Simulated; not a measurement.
## Correcting a cheap level on P-containing molecules

The atomisation energy (no zero-point term) in kJ/mol of 6 P-containing molecules: x at r2SCAN0-D4/def2-TZVPP, y at CCSD(T)/CBS estimate. Shapes, held fixed at every level: PBE0-D4/def2-TZVP. Flexible molecules stand in one conformer, not always the lowest. Programs: an electronic-structure code.

| molecule | x (kJ/mol) | y (kJ/mol) |
| --- | --- | --- |
| PH(SiH3)2 | 2805 | 2826 |
| P4O6 (phosphorus(iii) oxide) | 4257 | 4449 |
| AlH(CH3)2(PH3) | 4488 | ? |
| BH(CH3)2(PH3) | 4794 | 4796 |
| P(CH3)3O (trimethylphosphine oxide) | 5282 | 5333 |
| C10H23P (SMILES CCP(C(C)(C)C)C(C)(C)C) | 13284 | 13359 |

Question: Fit y = c + s·x to the known rows and predict y for AlH(CH3)2(PH3).

Answer: 
1. Means of the 5 rows: x = 6084.40, y = 6152.6.
2. Σ(Δx)² = 68237073, Σ(Δx·Δy) = 68313812, so the slope is 68313812/68237073 = 1.0011.
3. Intercept: 6152.6 − (1.0011) × 6084.40 = 61.5. The largest residual of the fit is 126.
4. AlH(CH3)2(PH3): 61.5 + 1.0011 × 4488 = 4554 kJ/mol.

CCSD(T)/CBS estimate gives 4515 kJ/mol, so the prediction is off by +39 kJ/mol, within the largest residual. Uncorrected, r2SCAN0-D4/def2-TZVPP misses AlH(CH3)2(PH3) by -27 kJ/mol, and the other rows by 68 on average. The line makes this one worse. C10H23P lies far out in x and weighs most in the slope. Left out in turn, the other rows are missed by 74 kJ/mol on average, worse than no correction. The CBS estimate extrapolates MP2 from def2-TZVPP and def2-QZVPP and adds CCSD(T) − MP2 in the triple-zeta set, cores frozen.

Timing: 18 timed runs behind this (inputs of 10 to 34 atoms) took 2.5 s to 5.7 min of wall time each (median 19 s), on 2 to 11 threads of AMD EPYC 7R13 or Arm Neoverse V1 (where recorded), plus one NVIDIA H100 GPU for 6 of the runs. Some hosts and some GPUs were shared, so the times are rough. The program was a development build.
